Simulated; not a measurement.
`NC[SiH]([SiH3])S` + `OCF` → `NCOCF` + `[SiH3][SiH2]S`  (substitution at a C–Si bond)

Computed with an electronic-structure code on PBE0-D4/def2-TZVP structures; ΔE is electronic, products minus reactants. CCSD(T)/CBS is the MP2 limit (def2-TZVPP, def2-QZVPP) plus CCSD(T) − MP2 in def2-TZVPP, frozen cores. Each species was taken in one conformer, which may not be the lowest.

```
           species  HF/CBS(def2) energy (Eh)
`NC[SiH]([SiH3])S`               -1073.08530
             `OCF`                -214.01602
           `NCOCF`                -308.11630
   `[SiH3][SiH2]S`                -978.97802
```

Task: Work out ΔE.

Result: ΔE = (-308.11630) + (-978.97802) − (-1073.08530) − (-214.01602) = 0.00700 Eh = +0.19 eV. CCSD(T)/CBS gives +0.42 eV.

Largest T1 diagnostic among the species: 0.012.

In def2-TZVPP, CCSD(T) changes the Hartree–Fock value by +0.18 eV (the triples alone add +0.02 eV) and MP2 changes it by +0.25 eV. The D4 term adds +0.09 eV with B3LYP and +0.05 eV with PBE0; it sums over pairs of atoms, weighted by their polarisabilities, and B3LYP, whose exchange is more repulsive, gets the larger term.

B3LYP here is the variant with VWN-RPA as its local correlation; programs differ in this.

Wall-clock times of runs on species here: PBE0-D4/def2-TZVP vibrational analysis (2 runs), 24 s to 1.8 min each. They ran on 2 threads of Arm Neoverse V1 (where recorded). Some shared hosts; development build.
